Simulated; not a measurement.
All-electron atom: Lr+ in [Hg] 5f14 6p5.75 7s2 7p0.25 (fractional occupations, a model configuration). Method: Dirac Kohn-Sham, revPBE, spin-unpolarised, spherical densities, point nucleus; open shells fill j = l - 1/2 first; computed with a radial shooting solver on a logarithmic mesh with Libxc functionals.

X-ray form factor f0, the Fourier transform of the density (f0(0) = 102):

sin(theta)/lambda (1/angstrom),f0 (electrons)
0.05,100.717
0.1,97.414
0.15,93.089
0.2,88.396
0.25,83.616
0.3,78.899
0.4,70.112
0.5,62.628
0.6,56.482
0.8,47.227
1,40.575
1.25,34.317
1.5,29.303
2,21.532

Cost: the run behind this took 0.23 s of wall time on one thread of Arm Neoverse V2. The host was shared, so the time is rough.
